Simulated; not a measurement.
One change: `C[SiH2][AlH][F]` becomes `C[SiH2][AlH][CH2]O`.

PBE0-D4/def2-TZVP geometries, multiplicity 1. Each molecule was computed in one conformer, which needn't be the lowest.

```
                             property  `C[SiH2][AlH][F]`
HOMO–LUMO gap (B3LYP/def2-TZVPP) / eV               5.49
  HOMO energy (B3LYP/def2-TZVPP) / eV              -7.34
  LUMO energy (B3LYP/def2-TZVPP) / eV              -1.86
   LUMO energy (PBE0/def2-TZVPP) / eV              -1.67
HOMO energy (ωB97M-V/def2-TZVPP) / eV              -9.52
LUMO energy (ωB97M-V/def2-TZVPP) / eV              -0.02
```

Q: What does the change do to each property? (Best estimate.)

A: The calculation gave: 
```tsv
property	`C[SiH2][AlH][CH2]O`	shift
HOMO–LUMO gap (B3LYP/def2-TZVPP) / eV	5.00	-0.49
HOMO energy (B3LYP/def2-TZVPP) / eV	-6.79	0.55
LUMO energy (B3LYP/def2-TZVPP) / eV	-1.79	0.07
LUMO energy (PBE0/def2-TZVPP) / eV	-1.59	0.08
HOMO energy (ωB97M-V/def2-TZVPP) / eV	-9.00	0.52
LUMO energy (ωB97M-V/def2-TZVPP) / eV	0.01	0.03
```

With PBE0 the HOMO rises by 0.54 eV and the LUMO rises by 0.08 eV, so the gap narrows by about 0.46 eV. PBE moves the HOMO by 0.53 eV and ωB97M-V by 0.52 eV.

B3LYP here is the variant with VWN-RPA as its local correlation; programs differ in this.

Positive LUMOs are unbound, so they and the gaps depend on the basis.

Wall times of runs on species here (10 to 14 atoms): PBE0-D4/def2-TZVPP single point (2 runs), 4.1 to 5.5 s each on 2 to 4 threads; B97M-V/def2-TZVPP single point, 13 s on 2 threads; PBE0-D4/def2-TZVP relaxation (2 runs), 28 s to 2.2 min each on 2 to 4 threads; PBE0-D4/def2-TZVP vibrational analysis, 2.8 min on 2 threads. The processor was Arm Neoverse V1. The hosts were shared, and the program was a development build.
